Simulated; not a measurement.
Consider the formal hydrolysis of the Al–Br bond: `C[CH2][Al]([F])[Br]` + H₂O → `C[CH2][Al]([OH])[F]` + HBr.

Gas-phase electronic energies from the program, PBE0-D4/def2-TZVP geometries. CCSD(T)/CBS is the MP2 limit (def2-TZVPP, def2-QZVPP) plus CCSD(T) − MP2 in def2-TZVPP, frozen cores. This one scheme is used for every species. DFT in def2-TZVPP. For Br outer-core shells are correlated without core-valence functions, which leaves a few kJ/mol of doubt a bond. Scalar relativity is left out up to krypton. Each species was taken in one conformer, which may not be the lowest.

```csv
level,ΔE (eV)
BHLYP,0.22
HF/CBS(def2),0.27
```

(1) What does CCSD(T)/CBS give? (An estimate is asked.)

(2) What do rigid-rotor, harmonic-oscillator terms from PBE0-D4/def2-TZVP frequencies (298.15 K, 1 bar) make of the CCSD(T)/CBS value? (Best estimate.)

Largest T1 diagnostic among the species: 0.011.

Answers

(1) Computed: +0.30 eV. The listed levels differ from it by -0.08, -0.03 eV.

(2) The program gave: ΔZPE = -0.08 eV, ΔH = +0.21 eV, ΔS = -6 J/(mol·K), ΔG = +0.23 eV. Modes under 50 cm⁻¹ make the entropy rough.

From BLYP to BHLYP (50 % exact exchange), in def2-TZVPP and without D4, ΔE moves by +0.08 eV. At CCSD(T), def2-SVP lies −0.12 eV from the extrapolated value and def2-TZVPP −0.06 eV. The D4 term adds +0.04 eV with B3LYP and +0.02 eV with PBE0; it sums over pairs of atoms, weighted by their polarisabilities, and B3LYP, whose exchange is more repulsive, gets the larger term.

B3LYP here is the variant with VWN-RPA as its local correlation; programs differ in this.

CCSD(T)/CBS has its own doubt, a few kJ/mol and more with outer-core shells, so smaller differences from it don't rank the levels.

Wall times of runs on species here (2 to 11 atoms): PBE0-D4/def2-TZVPP single point (4 runs), 0.2 to 3.2 s each on 2 to 4 threads; CCSD(T)/def2-QZVPP single point (2 runs), 1.4 to 6.5 s each on 2 threads; MP2/def2-QZVPP single point (2 runs), 16 to 25 s each on 4 threads; CCSD(T)/def2-TZVPP single point (4 runs), 0.3 s to 4 min each on 2 to 4 threads. They ran on AMD EPYC 7R13 or Arm Neoverse V2 (where recorded). Some hosts were shared, so the times are rough. The program was a development build.
